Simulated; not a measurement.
The same bond dissociation along the group C, Si, Ge.

Gas-phase electronic energies from the program, PBE0-D4/def2-TZVP geometries. CCSD(T)/CBS is the MP2 limit (def2-TZVPP, def2-QZVPP) plus CCSD(T) − MP2 in def2-TZVPP, frozen cores. This one scheme is used for every species. Functionals use def2-TZVPP. No spin–orbit coupling; open shells (•) take unrestricted orbitals. For Ge outer-core shells are correlated without core-valence functions, which leaves a few kJ/mol of doubt a bond. Scalar relativity is left out up to krypton.

```tsv
reaction	B97M-V (kcal/mol)
`CB(Cl)Cl` → `Cl[B]Cl`• + `[CH3]`•	109.4
`[SiH3]B(Cl)Cl` → `Cl[B]Cl`• + `[SiH3]`•	86.6
`Cl[B](Cl)[GeH3]` → `Cl[B]Cl`• + `[GeH3]`•	83.1
```

Give the CCSD(T)/CBS values in the same order. (An estimate is asked.)

The calculation gave: 109.9, 88.9, 85.8 kcal/mol.

Largest T1 diagnostic: 0.015, for `Cl[B]Cl`•.

Wall-clock times of runs on species here: CCSD(T)/def2-QZVPP single point (4 runs), 8.5 to 33 s each. They ran on 2 threads of AMD EPYC 7R13 (where recorded). Some shared hosts; development build.
